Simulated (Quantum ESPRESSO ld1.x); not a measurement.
Species: U28+. Configuration: [Kr] 4d10 4f14 5s2 5p2. Method: scalar-relativistic Kohn-Sham, LDA (Slater exchange, Perdew-Zunger correlation), spin-polarised, spherical densities, point nucleus; open shells are filled with parallel spins first; computed with ld1.x of Quantum ESPRESSO 7.5.

Normalised radial functions P(r) = r R(r), r in bohr:

r           4d up  4f down    5s up
0.001358   0.0001   0.0000   0.1971
0.001556   0.0002   0.0000   0.2128
0.001768   0.0003   0.0000   0.2281
0.00201    0.0004   0.0000   0.2434
0.002302   0.0005   0.0000   0.2596
0.002617   0.0007   0.0000   0.2743
0.002998   0.0011   0.0000   0.2889
0.003407   0.0015   0.0000   0.3011
0.003873   0.0021   0.0000   0.3110
0.004437   0.0030   0.0000   0.3182
0.005043   0.0042   0.0000   0.3207
0.005731   0.0058   0.0001   0.3182
0.006566   0.0083   0.0001   0.3084
0.007463   0.0116   0.0001   0.2913
0.008482   0.0161   0.0002   0.2652
0.009718   0.0227   0.0003   0.2262
0.01104    0.0313   0.0006   0.1780
0.01255    0.0429   0.0009   0.1182
0.01438    0.0598   0.0014   0.0420
0.01635    0.0812   0.0023  -0.0402
0.01858    0.1094   0.0035  -0.1299
0.02128    0.1489   0.0056  -0.2289
0.02419    0.1970   0.0087  -0.3188
0.02749    0.2577   0.0134  -0.3975
0.0315     0.3381   0.0210  -0.4577
0.0358     0.4300   0.0318  -0.4812
0.04102    0.5446   0.0486  -0.4590
0.04662    0.6663   0.0718  -0.3854
0.05298    0.7962   0.1046  -0.2577
0.0607     0.9332   0.1535  -0.0686
0.06899    1.0470   0.2166   0.1436
0.07841    1.1277   0.3001   0.3615
0.08983    1.1528   0.4152   0.5580
0.1021     1.0957   0.5510   0.6660
0.116      0.9403   0.7135   0.6607
0.1329     0.6555   0.9122   0.5059
0.1511     0.2787   1.1155   0.2257
0.1717    -0.1802   1.3216  -0.1437
0.1968    -0.7099   1.5239  -0.5499
0.2236    -1.1864   1.6766  -0.8445
0.2542    -1.5767   1.7719  -0.9604
0.2912    -1.8364   1.7924  -0.8238
0.3309    -1.9035   1.7276  -0.4515
0.3761    -1.8007   1.5847   0.0895
0.4309    -1.5429   1.3630   0.7181
0.4898    -1.2184   1.1123   1.2189
0.5611    -0.8565   0.8327   1.5302
0.6378    -0.5542   0.5860   1.5648
0.7249    -0.3207   0.3779   1.3759
0.8304    -0.1563   0.2123   1.0271
0.9438    -0.0687   0.1095   0.6720
1.073     -0.0257   0.0494   0.3772
1.229     -0.0074   0.0179   0.1701
1.397     -0.0018   0.0058   0.0665
1.588     -0.0004   0.0015   0.0212
1.819     0.0000   0.0003   0.0049
2.067     0.0000   0.0000   0.0009

4d up: eigenvalue -1449.5 eV, 1 radial node at r = 0.164 bohr, <r> = 0.352 bohr, 90 % of the charge inside 0.519 bohr. 4f down: eigenvalue -1093.7 eV, 0 radial nodes, <r> = 0.343 bohr, 90 % of the charge inside 0.526 bohr. 5s up: eigenvalue -977.57 eV, 4 radial nodes at r = 0.0154, 0.0634, 0.164, 0.369 bohr, <r> = 0.619 bohr, 90 % of the charge inside 0.863 bohr.

The calculation behind this took 0.87 s (wall time) on one thread (processor not recorded).
